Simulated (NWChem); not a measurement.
|  | SMILES | formula | geometry optimised at |
|---|---|---|---|
| A | [NH2][Mg][NH2] | MgN2H4 | PBE0/def2-SVP |
| B | B[AsH2] | BAsH4 | PBE0/def2-SVP |
| C | [Br][Cd][I] | CdIBr | PBE-D3(BJ)/def2-SVP |
| D | [BeH][O]C | CH4BeO | PBE-D3(BJ)/def2-SVP |

Problem. Rank by dipole moment, lowest first, as NWChem gives it at N12/def2-TZVP; def2 core potentials past Kr. Flexible species stand in one conformer each, which need not be the lowest.

Solution. A (0.00 D), B (0.46 D), C (0.79 D), D (1.60 D)
